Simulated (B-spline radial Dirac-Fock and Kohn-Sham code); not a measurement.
Method: ΔSCF Dirac-Fock with Breit, self-energy and vacuum polarisation, finite nucleus, configuration average. Computed with a B-spline atomic structure program. Free neutral atoms.

Question: Order these X-ray lines by photon energy, lowest first.
A. In Kβ3
B. U Lγ6
C. Np Lγ3
D. Rh Kβ3
E. U Lβ1
F. No Lα2

Answer: F (16819.9 eV), E (17218.6 eV), B (20842.3 eV), C (21341.0 eV), D (22695.1 eV), A (27233.4 eV).
